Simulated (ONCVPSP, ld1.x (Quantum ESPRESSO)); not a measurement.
Hardness and transferability of assorted potentials

Generated with ld1.x 7.5 (TM, RRKJ, ultrasoft, PAW), atompaw 4.2 or ONCVPSP 4.0.1. The cutoff is in Ry: for ld1.x and atompaw files where the sum of valence levels is converged to 10 mRy in a Bessel basis, for ONCV files where the hardest occupied wave has 1 mHa per electron of residual kinetic energy. The error is the largest all-electron minus pseudo excitation energy over each file’s own four to seven test configurations (ionisations up to +4, promotions, holes and added fractions of an electron), all of which were solved. The labels leave out finer settings (local radius, basis sizes, second energies), which also bear on the numbers. Spin-polarised tests are not counted. The rows are a selection from randomly drawn settings: files with unsolved tests, undetermined cutoffs or missed reference levels are left out.

A true bound ghost makes a file unfit for plane-wave use even where its test errors are small: the radial tests pick states by their node count and pass the ghost by.

| element | potential | cutoff (Ry) | largest error (meV) | bound ghosts |
| --- | --- | --- | --- | --- |
| Be | ONCV, PBE, scalar-relativistic, rc 0.85/4.00/3.60 (spd), local smoothed, core correction no, reference 1s2 2s1 2p1, qcut 11/4.2/2.7, projectors 2/2/2 | 181 | +170 | none |
| Ne | ONCV, PBEsol, scalar-relativistic, rc 0.65/1.25 (sp), local smoothed, core correction yes, reference 2s2 2p4.5, qcut 13/8.7, projectors 2/2 | 152 | +2128 | none |
| S | ONCV, LDA (Perdew-Wang 92), scalar-relativistic, rc 1.25/1.30 (sp), local smoothed, core correction no, reference 3s2 3p4, qcut 4.9/7.1, projectors 1/3 | 26 | +140 | p |
| Fe | ONCV, PBE, scalar-relativistic, rc 2.05/2.00/1.15 (spd), local d, core correction yes, reference 3d6 4s2, qcut 2.9/3.7/11.8, projectors 2/1/0 | 121 | -216 | s, p |
| Se | TM, LDA (PZ), scalar-relativistic, rc 1.45/1.85/1.60 (spd), local d, core correction no, reference 4s2 4p4 | 25 | +198 | s, p |
| Fm | ONCV, PBE, scalar-relativistic, rc 2.40/2.20/2.40/0.90 (spdf), local smoothed, core correction yes, reference 5f11 6s2 6p6 6d1 7s2, qcut 4.8/6.1/3.7/10.9, projectors 3/1/3/2 | 783 | -56 | s, p, f |

Task: Fill in the row for Ne: ONCV, PBE, scalar-relativistic, rc 0.60/1.45/1.35 (spd), local s, core correction yes, reference 2s2 2p6, qcut 11.9/10.2/6.2, projectors 0/1/2.

Result: cutoff 140 Ry, largest error +3429 meV, bound ghosts: none.

Task: Fill in the row for In: ONCV, PW91, scalar-relativistic, rc 1.65/1.60/1.60 (spd), local d, core correction no, reference 4s2 4p6 4d10 5s1 5p2, qcut 6.8/10.5/10.3, projectors 2/2/0.

Result: cutoff 72 Ry, largest error -3.8 meV, bound ghosts: none.

Run times: 8 timed runs behind this took 1.8 to 9 s of wall time each (median 3.1 s), on one thread (processor not recorded).
